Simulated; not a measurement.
Values are calculated unless marked as measured or tabulated.
Isoelectronic series with 26 electrons, each ion in its NIST ground configuration. Level of theory: scalar-relativistic Kohn-Sham, PBEsol, spin-polarised, spherical densities, point nucleus; open shells are filled with parallel spins first (spin-orbit coupling, left out, can overturn this in heavy ions) (a radial shooting solver on a logarithmic mesh with Libxc functionals). Total energies (hartree) and mean radii <r> (bohr):

Fe: configuration [Ar] 3d6 4s2; E (hartree) -1271.39828; 3d down 1.219; 3d up 1.112; 3p down 0.8621; 3p up 0.8568
Ga5+: configuration [Ar] 3d8; E (hartree) -1934.78956; 3d down 0.7114; 3d up 0.7047; 3p down 0.6622; 3p up 0.6601
Kr10+: configuration [Ar] 3d8; E (hartree) -2751.47005; 3d down 0.5116; 3d up 0.5090; 3p down 0.5222; 3p up 0.5209
Nb15+: configuration [Ar] 3d8; E (hartree) -3723.22480; 3d down 0.4049; 3d up 0.4035; 3p down 0.4298; 3p up 0.4289
Pd20+: configuration [Ar] 3d8; E (hartree) -4853.29621; 3d down 0.3364; 3d up 0.3355; 3p down 0.3646; 3p up 0.3640
Sb25+: configuration [Ar] 3d8; E (hartree) -6145.76350; 3d down 0.2882; 3d up 0.2875; 3p down 0.3163; 3p up 0.3158
Ba30+: configuration [Ar] 3d8; E (hartree) -7605.5405; 3d down 0.2522; 3d up 0.2517; 3p down 0.2789; 3p up 0.2785
Pm35+: configuration [Ar] 3d8; E (hartree) -9238.4678; 3d down 0.2242; 3d up 0.2238; 3p down 0.2491; 3p up 0.2489
Dy40+: configuration [Ar] 3d8; E (hartree) -11051.4606; 3d down 0.2018; 3d up 0.2015; 3p down 0.2248; 3p up 0.2246
Lu45+: configuration [Ar] 3d8; E (hartree) -13052.7157; 3d down 0.1834; 3d up 0.1832; 3p down 0.2046; 3p up 0.2044
Os50+: configuration [Ar] 3d8; E (hartree) -15251.9947; 3d down 0.1680; 3d up 0.1678; 3p down 0.1875; 3p up 0.1873
Tl55+: configuration [Ar] 3d8; E (hartree) -17661.0149; 3d down 0.1549; 3d up 0.1548; 3p down 0.1727; 3p up 0.1726
Rn60+: configuration [Ar] 3d8; E (hartree) -20293.9995; 3d down 0.1437; 3d up 0.1436; 3p down 0.1600; 3p up 0.1598

Timing: 13 timed runs behind this needed 0.11 to 0.14 s of wall time each (median 0.12 s), on one thread (processor not recorded).
